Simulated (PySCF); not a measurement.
Caution: the restricted solution is unstable towards spin-unrestricted or complex orbitals, so a lower solution exists and this singlet may not be the ground state.  The multiplicity was assumed; other spin states weren't computed.

Delta-SCF ions had no search for a lower state. 

B2N2 cluster started as a rhombus (charge 0, multiplicity 1)

The numbers are results of ωB97X-D3(BJ)/def2-SVP // PBE0-D3(BJ)/def2-SVP (PySCF), not measurements.

```json
{
  "HOMO": "-8.92 eV",
  "dipole_moment": "0.00 D",
  "LUMO": "-3.07 eV",
  "HOMO–LUMO gap": "5.85 eV",
  "vertical ionisation energy (Delta-SCF)": "9.18 eV",
  "vertical electron affinity (Delta-SCF)": "2.90 eV",
  "total_energy": "-158.9696 Ha",
  "cost": "about 50 core-seconds (a rough figure)"
}
```

```xyz
4

B      0.7550     0.0063     0.0048
N     -0.0100     1.1812     0.0008
B     -0.7551    -0.0064    -0.0048
N      0.0100    -1.1813    -0.0008
```
Charge 0, spin multiplicity 1.
